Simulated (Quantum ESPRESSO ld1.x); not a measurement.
Problem. All-electron atom: the americium ion Am46+ in [Kr] 4d10 4f3. All-electron calculation, scalar-relativistic Kohn-Sham, LDA (Slater exchange, VWN5 correlation), spin-polarised, spherical densities, point nucleus; open shells are filled with parallel spins first. Program: ld1.x of Quantum ESPRESSO 7.5. Some entries of the table are withheld. Estimate them.

orbital,occ.,eigenvalue (Ry),<1/r> (bohr^-1),<r^2> (bohr^2)
1s down,1,-9380.93,130.6,0.0002383
1s up,1,-9380.93,130.6,0.0002383
2s up,1,-1898.57,30.77,0.003547
2s down,1,-1898.55,30.77,0.003546
2p up,3,-1585.02,25.16,0.003232
2p down,3,-1585.00,25.16,0.003232
3s up,1,-595.215,11.36,0.02251
3s down,1,-594.811,11.36,0.02250
3p up,3,-508.591,9.800,0.02436
3p down,3,-508.162,9.806,0.02434
3d up,5,-438.270,9.053,0.02025
3d down,5,-437.930,9.059,0.02022
4s up,1,-252.116,(1),0.09446
4s down,1,-251.574,(2),0.09457
4p up,3,-221.767,4.651,0.1073
4p down,3,-221.268,4.645,0.1074
4d up,5,-194.226,4.291,0.1095
4d down,5,-193.730,4.285,0.1097
4f up,3,-168.379,4.020,0.09343
4f down,0,-167.786,4.016,0.09372

Solution. 
(1) 4s up <1/r> (bohr^-1): 5.252
(2) 4s down <1/r> (bohr^-1): 5.246

Cost: the run behind this took 0.98 s of wall time on one thread (processor not recorded).
